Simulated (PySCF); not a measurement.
Isomers of C5H11O2PS, one conformer each; single-point electronic energies without zero-point terms and without any empirical dispersion term.

Level: PBE0/pcSseg-1 in PySCF, non-relativistic, each on one gas-phase PBE0-D3(BJ)/def2-SVP geometry that isn't relaxed in the solvent. The solvent is an IEF-PCM continuum (van der Waals radii × 1.2). Only the electrostatic response of the medium enters.

```json
{"isomer": "`C(P1(=O)CCSCC1)O`", "relative energy, gas (kcal/mol)": "0.0", "dipole (D)": "2.97"}
{"isomer": "`COC(=O)P(C)CSC`", "relative energy, gas (kcal/mol)": "15.2", "dipole (D)": "2.70"}
```

**Question.** How do the relative energies look in acetone (ε = 20.49)?

**Answer.** 
| isomer | relative energy, solvent (kcal/mol) | E(solvent) − E(gas) (kcal/mol) | dipole in solvent (D) |
| --- | --- | --- | --- |
| `C(P1(=O)CCSCC1)O` | 0.0 | -11.7 | 4.01 |
| `COC(=O)P(C)CSC` | 19.5 | -7.3 | 3.57 |

The order is unchanged. Conformers: `[O:1]=[P:2]1([CH2:3][OH:4])[CH2:5][CH2:6][S:7][CH2:8][CH2:9]1` with O1–P2–C3–O4 -38°, P2–C3–O4–H 36°, O1–P2–C5–C6 63°, P2–C5–C6–S7 66°, C5–C6–S7–C8 -62°, C6–S7–C8–C9 62°; `[CH3:1][O:2][C:3](=[O:4])[P:5]([CH3:6])[CH2:7][S:8][CH3:9]` with C1–O2–C3–O4 1°, O2–C3–P5–C6 -46°, C3–P5–C7–S8 -177°, P5–C7–S8–C9 -171°. `C(P1(=O)CCSCC1)O` gains most from the continuum, and it has the largest gas-phase dipole. The gains span 4.4 kcal/mol, the gas-phase energies 15.2 kcal/mol.

Run times: 4 timed runs behind this (PBE0/pcSseg-1 NMR shielding; inputs of 20 atoms) took 49 to 95 s of wall time each, on one thread of Arm Neoverse V1 (where recorded). Some hosts were shared with other jobs.
